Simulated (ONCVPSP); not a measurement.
Before and after: ONCV potential for polonium (Po)

```json
{
 "Element": "polonium",
 "Generator": "ONCVPSP 4.0.1",
 "Type": "optimised norm-conserving Vanderbilt (ONCV)",
 "Functional": "LDA (Perdew-Wang 92)",
 "Relativity": "fully relativistic",
 "Frozen core": "[Xe] 4f14",
 "Valence charge": "16",
 "Reference configuration": "5d10 6s2 6p4",
 "Partial waves": "6s: rc 1.95 bohr, ncon 4, nbas 9, qcut 2.7 1/bohr, 1 projector; 6p: rc 2.45 bohr, ncon 4, nbas 8, qcut 3.5 1/bohr, 2 projectors, debl 0.3 Ha; 5d: rc 1.70 bohr, ncon 4, nbas 8, qcut 9.1 1/bohr, 2 projectors, debl 3.5 Ha",
 "Local potential": "polynomial inside 1.30 bohr (lpopt 2, dvloc0 6 Ha)",
 "Core correction": "Teter function, fcfact 2.5, rcfact 1.3"
}
```

Open shells are filled in proportion to 2j + 1.

Change: d: rc 2.4.

Cutoffs: the cutoffs (Ha) at which the residual kinetic energy of the hardest occupied pseudo-wave falls to 1 and 0.1 mHa per electron; they do not see the model core or the augmentation charge, which bear on the density cutoff. Errors are all-electron minus pseudo energies relative to the spin-unpolarised reference configuration.

Question: Predict the effect on cutoff, ghosts and configuration errors.

Answer: The potential gets neither clearly harder nor softer (54 Ha and 64 Ha → 54 Ha and 64 Ha); the s channel sets the loose cutoff, while the largest relative change is in d, which becomes softer; of the 4 tests that both files solve, the error grows in 0 and shrinks in 1 by more than 15 % and 0.3 meV (median size 5.9 → 5.7 meV); neither file shows a bound ghost.

```csv
quantity,base,changed
"cutoff, loose",54 Ha,54 Ha
"cutoff, tight",64 Ha,64 Ha
loose cutoff by channel,"s 54 Ha, p 5.7 Ha, d 29 Ha","s 54 Ha, p 5.7 Ha, d 23 Ha"
bound ghosts,none,none
GHOST(+) flags under 300 eV,none,none
"error for 5d10 6s2 6p3, meV [ΔE 9.61 eV]",+0.3,+0.3
"error for 5d10 6s2 6p2, meV [ΔE 27.10 eV]",+2.4,+2.4
"error for 5d10 6s2 6p1, meV [ΔE 53.21 eV]",+9.4,+9.0
"error for 5d9 6s2 6p5, meV [ΔE 28.89 eV]",-70,+43
s: phases at 1.97 bohr within 0.05 rad from the reference energy up to (Ha; the scan ends near 5),0.4,0.4
p3/2: phases at 2.49 bohr within 0.05 rad from the reference energy up to (Ha; the scan ends near 5),2.2,2.2
p1/2: phases at 2.49 bohr within 0.05 rad from the reference energy up to (Ha; the scan ends near 5),2.2,2.2
"rms error of d²Exc/dni dnj with the model core, mHa",4.81,4.78
```

The phases are scanned on a grid, which can step over a narrow ghost, so a range of agreement may be shorter than given.

Time and hardware: of two timed runs behind this, the shorter took 6.8 s of wall time and the longer 7 s, on one thread (processor not recorded).
